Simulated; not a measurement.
# Nudged elastic band run: Cl2FGaH2

The input (input.yaml):

```yaml
crystal:
  periodic: [false, false, false]
  atoms:
    - { symbol: Ga, position_ang: [0.008567, 0.165023, 0.076481] }
    - { symbol: H, position_ang: [0.009072, 0.705178, 1.549644] }
    - { symbol: Cl, position_ang: [1.836728, 0.099778, -1.081866] }
    - { symbol: Cl, position_ang: [-1.832502, 0.032593, -1.055677] }
    - { symbol: F, position_ang: [0.054009, -1.98237, 0.826792] }
    - { symbol: H, position_ang: [0.052525, -1.932104, 1.766926] }
basis:
  gaussian: { orbitals: def2-SVP }
hamiltonian:
  xc: pbe
neb:
  order_check: false
  images: 7
  f_tol: 0.03
  max_iterations: 60
  final_atoms:
    - { symbol: Ga, position_ang: [0.02065159, -0.66398221, -0.3824683] }
    - { symbol: H, position_ang: [0.01637283, 0.1764153, 1.95608489] }
    - { symbol: Cl, position_ang: [1.87258541, 0.26755625, -0.90092678] }
    - { symbol: Cl, position_ang: [-1.87073605, 0.2002386, -0.87437952] }
    - { symbol: F, position_ang: [0.05505073, -2.29713442, 0.27431737] }
    - { symbol: H, position_ang: [0.03447449, -0.59499552, 2.00967233] }
  initial_path:
    images:
      - { positions_ang: [[0.008567, 0.165023, 0.076481], [0.009072, 0.705178, 1.549644], [1.836728, 0.099778, -1.081866], [-1.832502, 0.032593, -1.055677], [0.054009, -1.98237, 0.826792], [0.052525, -1.932104, 1.766926]] }
      - { positions_ang: [[0.0059187, 0.1244713, 0.05838705], [0.0074111, 0.5255916, 1.64324137], [1.86133699, 0.07909788, -1.09147768], [-1.86047983, 0.0262504, -1.06960606], [0.0624584, -1.96133994, 0.77476739], [0.05175365, -1.70597324, 1.76698792]] }
      - { positions_ang: [[0.0032704, 0.0839196, 0.0402931], [0.0057502, 0.34600521, 1.73683875], [1.88594597, 0.05841776, -1.10108935], [-1.88845767, 0.0199078, -1.08353513], [0.07090779, -1.94030988, 0.72274279], [0.05098231, -1.47984248, 1.76704985]] }
      - { positions_ang: [[0.00062211, 0.04336789, 0.02219915], [0.0040893, 0.16641881, 1.83043612], [1.91055496, 0.03773764, -1.11070103], [-1.9164355, 0.0135652, -1.09746419], [0.07935719, -1.91927982, 0.67071818], [0.05021096, -1.25371173, 1.76711177]] }
      - { positions_ang: [[-0.00202619, 0.00281619, 0.0041052], [0.00242839, -0.01316758, 1.92403349], [1.93516394, 0.01705752, -1.12031271], [-1.94441334, 0.0072226, -1.11139325], [0.08780658, -1.89824975, 0.61869358], [0.04943961, -1.02758097, 1.76717369]] }
      - { positions_ang: [[0.00364325, -0.16388341, -0.09253818], [0.0059145, 0.03422814, 1.93204634], [1.91951931, 0.0796822, -1.06546622], [-1.92599402, 0.0554766, -1.05213982], [0.07961762, -1.99797092, 0.53259952], [0.04569833, -0.91943461, 1.82779835]] }
      - { positions_ang: [[0.0093127, -0.33058301, -0.18918155], [0.00940061, 0.08162386, 1.94005919], [1.90387468, 0.14230689, -1.01061974], [-1.9075747, 0.1037306, -0.99288639], [0.07142866, -2.09769209, 0.44650547], [0.04195705, -0.81128824, 1.88842301]] }
      - { positions_ang: [[0.01498214, -0.49728261, -0.28582492], [0.01288672, 0.12901958, 1.94807204], [1.88823004, 0.20493157, -0.95577326], [-1.88915537, 0.1519846, -0.93363295], [0.06323969, -2.19741326, 0.36041142], [0.03821577, -0.70314188, 1.94904767]] }
      - { positions_ang: [[0.02065159, -0.66398221, -0.3824683], [0.01637283, 0.1764153, 1.95608489], [1.87258541, 0.26755625, -0.90092678], [-1.87073605, 0.2002386, -0.87437952], [0.05505073, -2.29713442, 0.27431737], [0.03447449, -0.59499552, 2.00967233]] }
```

Launched with:

```bash
$ dft run input.yaml --threads 2 --pin off --max-ram 3072MiB --backend cpu --events-out ev --progress --plain --runs-dir out
```

Output, in part (warnings, iteration lines, the closing report on the highest movable image, with atoms numbered from 0):

```
NEB end point (image 0): max|allowed force component| = 2.637e-2 eV/Å (the criterion of neb.relax_end_points is 1.000e-2)
NEB end point (image 8): max|allowed force component| = 2.476e-2 eV/Å (the criterion of neb.relax_end_points is 1.000e-2)
NEB iter   1: max|band force component| = 4.050e0 eV/Å  barrier→ = 1.2340 eV  barrier← = 1.5170 eV  Δτ_max = 0.2000 Å  (232 SCF iters)
NEB iter   2: max|band force component| = 2.495e0 eV/Å  barrier→ = 0.6556 eV  barrier← = 0.9386 eV  Δτ_max = 0.2000 Å  (219 SCF iters)
NEB iter   3: max|band force component| = 4.269e0 eV/Å  barrier→ = 0.6148 eV  barrier← = 0.8978 eV  Δτ_max = 0.0989 Å  (208 SCF iters)
NEB iter   4: max|band force component| = 1.236e0 eV/Å  barrier→ = 0.4603 eV  barrier← = 0.7433 eV  Δτ_max = 0.0337 Å  (195 SCF iters)
NEB iter   5: max|band force component| = 5.052e-1 eV/Å  barrier→ = 0.4463 eV  barrier← = 0.7293 eV  CI = image 4  Δτ_max = 0.0865 Å  (194 SCF iters)
NEB iter   6: max|band force component| = 2.827e-1 eV/Å  barrier→ = 0.4943 eV  barrier← = 0.7773 eV  CI = image 4  Δτ_max = 0.0308 Å  (189 SCF iters)
NEB iter   7: max|band force component| = 6.917e-2 eV/Å  barrier→ = 0.4862 eV  barrier← = 0.7692 eV  CI = image 4  Δτ_max = 0.0129 Å  (191 SCF iters)
NEB iter   8: max|band force component| = 2.258e-2 eV/Å  barrier→ = 0.4859 eV  barrier← = 0.7689 eV  CI = image 4  Δτ_max = 0.0000 Å  (348 SCF iters)
Total energy: -80137.68744898 eV, -2945.0056944743 hartree
Atom 0 at     0.015356    -0.256205    -0.074604 Å, force    -0.003009    -0.009710    -0.012436 eV/Å
Atom 1 at     0.023286     0.016417     1.677013 Å, force     0.002117    -0.007947     0.001817 eV/Å
Atom 2 at     1.889529     0.195922    -1.006672 Å, force    -0.003774    -0.001380     0.002387 eV/Å
Atom 3 at    -1.884069     0.135627    -0.982604 Å, force     0.004358     0.001130     0.002271 eV/Å
Atom 4 at     0.045808    -1.987916     0.863053 Å, force     0.004699     0.021497    -0.002598 eV/Å
Atom 5 at     0.038489    -1.015746     1.606114 Å, force    -0.004392    -0.003590     0.008559 eV/Å
Dipole moment:     0.001357     0.088415     0.281081 e Å
```

The run converged. A vibrational analysis at the climbing image gives one clearly imaginary mode, 866i cm⁻¹: a first-order saddle point. The orbitals stay closed-shell, which can raise the energy where a bond breaks towards radicals; this wasn't checked here.

Final band (atoms are numbered from 1 in the order of the input):

```
image  path coordinate (Å)  energy (kcal/mol)  Ga1–H2 (Å)  F5–H6 (Å)  Ga1–F5 (Å)
    0                 0.00                0.0        1.57       0.94        2.28
    1                 0.33                0.4        1.58       0.94        2.27
    2                 0.66                1.7        1.59       0.95        2.26
    3                 0.99                5.4        1.64       1.00        2.14
    4                 1.33               11.2        1.77       1.22        1.97
    5                 1.60                5.5        1.92       1.51        1.86
    6                 1.88               -2.1        2.12       1.80        1.79
    7                 2.16               -5.7        2.32       2.10        1.77
    8                 2.44               -6.5        2.48       2.43        1.76
```

Run time: 87 s on 2 threads of Arm Neoverse V1, on a shared host, peak memory 0.14 GiB.
